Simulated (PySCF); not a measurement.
## Telling isomers of C4H11NO3Si apart by NMR

PySCF 2.14.0 with density-fitted response routines calculation with shielding tensors at PBE0/pcSseg-1 (GIAO) and structure optimised with GFN2-xTB; averaged over atoms made equivalent by symmetry, fast rotation or ring inversion, non-relativistic Hamiltonian, one conformer, gas phase.

Scale: ¹H (σ = 31.72 ppm) and ¹³C (σ = 186.93 ppm) vs TMS (reference shieldings calculated alike). Where no couplings were computed, multiplicities follow the n + 1 count of equivalent neighbours, and m marks all less simple cases (inequivalent or close neighbours, rings, F or P nearby). Acid and N–H amide carbonyl carbons lie up to 10 ppm further downfield in solution (hydrogen bonding). Shifts are as computed. Against solution values, carbons near 30 ppm lie about +3 ppm off and those near 130 ppm about +5 ppm. Of 1309 compounds with measured shifts, 239 miss one by over three times the rms of a fit or turn the order of signals round; such compounds aren't used in these exercises. OH and NH positions are gas-phase values without hydrogen bonding to other molecules.

(1) Tabulate the signals of `CN(C)[SiH2]OCC(=O)O`, `CO[Si@@H](N)O[C@H](C)C=O`, `CO[SiH](OC)N(C)C=O` and their relative energies.

(2) What is the quickest way to tell CO[Si@@H](N)O[C@H](C)C=O from CO[SiH](OC)N(C)C=O?

(3) What is the quickest way to tell CN(C)[SiH2]OCC(=O)O from CO[SiH](OC)N(C)C=O?

(4) What is the quickest way to tell CN(C)[SiH2]OCC(=O)O from CO[Si@@H](N)O[C@H](C)C=O?

Answers

(1) 
```json
{"SMILES": "CN(C)[SiH2]OCC(=O)O", "carbon types": "1×C 1×CH2 2×CH3", "δC": "177.6, 61.7, 38.2", "δH": "6.20 (br s, 1H), 4.95 (s, 2H), 4.59 (s, 2H), 2.62 (s, 6H)", "E rel. (kcal/mol)": "26.6"}
{"SMILES": "CO[Si@@H](N)O[C@H](C)C=O", "carbon types": "2×CH 2×CH3", "δC": "214.5, 75.1, 49.7, 20.1", "δH": "10.01 (d, 1H), 4.98 (s, 1H), 3.85 (m, 1H), 3.77 (s, 3H), 1.31 (d, 3H), 0.67 (br s, 2H)", "E rel. (kcal/mol)": "12.1"}
{"SMILES": "CO[SiH](OC)N(C)C=O", "carbon types": "1×CH 3×CH3", "δC": "176.1, 53.4, 29.0", "δH": "8.41 (s, 1H), 5.02 (s, 1H), 4.06 (s, 6H), 3.00 (s, 3H)", "E rel. (kcal/mol)": "0.0"}
```

Energies are electronic energies at PBE0/pcSseg-1 on these geometries, without zero-point or thermal terms, each for the one conformer computed, which needn't be the lowest.

(2) Count the carbon signals: 4 against 3. The first has an sp3 CH bonded to O, α to a carbonyl at 75.1 ppm, the second an amide carbonyl carbon (CH) at 176.1 ppm. Their most deshielded carbons lie at 214.5 and 176.1 ppm. In the proton spectra the most deshielded non-exchanging signals are 10.01 (d, 1H) and 8.41 (s, 1H).

(3) Both give the same number of carbon signals, but DEPT or the intensities differ. The first has a carboxylic acid carbon (C) at 177.6 ppm, the second an amide carbonyl carbon (CH) at 176.1 ppm. In the proton spectra the most deshielded non-exchanging signals are 4.95 (s, 2H) and 8.41 (s, 1H).

(4) Count the carbon signals: 3 against 4. The first has a carboxylic acid carbon (C) at 177.6 ppm, the second an aldehyde carbonyl carbon (CH) at 214.5 ppm. In the proton spectra the most deshielded non-exchanging signals are 4.95 (s, 2H) and 10.01 (d, 1H).

Cost: 3 timed runs behind this (PBE0/pcSseg-1 NMR shielding; inputs of 20 atoms) took 47 to 80 s of wall time each, on one thread of Arm Neoverse N1 or Arm Neoverse V1. The hosts were shared, so the times are rough.
